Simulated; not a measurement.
`C=C[B](C)[InH2]` + HCl → `C=CB(C)Cl` + `[InH3]` at 500 K and 1 bar (cleavage of the B–In bond).

Computed with an electronic-structure code on PBE0-D4/def2-TZVP structures; ΔE is electronic, products minus reactants. CCSD(T)/CBS adds triple-zeta CCSD(T) − MP2 to the extrapolated MP2 energy (def2 sets, frozen cores). This one scheme is used for every species. def2 core potentials past Kr. For In outer-core shells are correlated without core-valence functions, which leaves a few kJ/mol of doubt a bond. One conformer a species, not always the lowest.

```
          species  CCSD(T)/CBS energy (Eh)  H − E (kJ/mol)  S (J/(mol·K))
`C=C[B](C)[InH2]`               -333.52384           303.1          477.6
              HCl               -460.38127            32.5          201.9
      `C=CB(C)Cl`               -602.37873           266.1          406.0
         `[InH3]`               -191.56739            65.2          255.5
```

H − E and S are ideal-gas, rigid-rotor, harmonic terms from PBE0-D4/def2-TZVP, for one conformer and one mirror image of each species. 1 Eh = 2625.50 kJ/mol, R = 8.31446 J/(mol·K).

Question: By hand: ΔE, ΔH, ΔS and ΔG.

Answer: ΔE = (-602.37873) + (-191.56739) − (-333.52384) − (-460.38127) = -0.04101 Eh = -107.7 kJ/mol. Δ(H − E) = 266.1 + 65.2 − 303.1 − 32.5 = -4.3, so ΔH = -112.0 kJ/mol. ΔS = 406.0 + 255.5 − 477.6 − 201.9 = -18.0 J/(mol·K). ΔG = -112.0 − 500 × (-18.0)/1000 = -103.0 kJ/mol.

Question: By hand: the equilibrium constant, and the temperature at which ΔG would vanish if ΔH and ΔS stayed fixed.

Answer: log₁₀ K = −ΔG/(RT ln 10) = 10.8. ΔG = 0 at ΔH/ΔS = 6222 K, far beyond where these terms or the molecules hold.

ΔH outweighs TΔS. A doubt of 5 kJ/mol in ΔE shifts log₁₀ K by 0.5 here. Other conformers and mirror images would add mixing entropy, several J/(mol·K) or more a flexible species. Modes under 60 cm⁻¹, often nearly free rotors, make the harmonic entropy too high. These are equilibria of isolated gas molecules and say nothing of rates. Largest T1 diagnostic: 0.014 (customary marks: 0.02 for closed shells, 0.045 for open ones).

Wall-clock times of runs on species here (2 to 13 atoms): PBE0-D4/def2-TZVP relaxation (4 runs), 0.65 to 82 s each; PBE0-D4/def2-TZVP vibrational analysis (4 runs), 1.5 s to 2 min each. They ran on 2 to 4 threads of AMD EPYC 9R45 or Arm Neoverse V2 (where recorded). Some hosts were shared, so the times are rough. The program was a development build.
